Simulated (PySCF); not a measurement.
Here is a job for PySCF.
```python
from pyscf import gto, scf, dft

mol = gto.M(
    atom='''
B     0.000000    0.000000    0.000000
''',
    basis='6-31g**',
    charge=0,
    spin=1,
    verbose=4,
)

mf = dft.UKS(mol)
mf.xc = 'mn15'
mf.kernel()
mf.analyze()
```

What does this run give for the total energy and <S^2>?


| Property | Value |
|---|---|
| total energy | -24.6121 hartree |
| <S^2> | 0.750 |

These values belong to the state on which the SCF converged, which isn't shown to be the lowest.
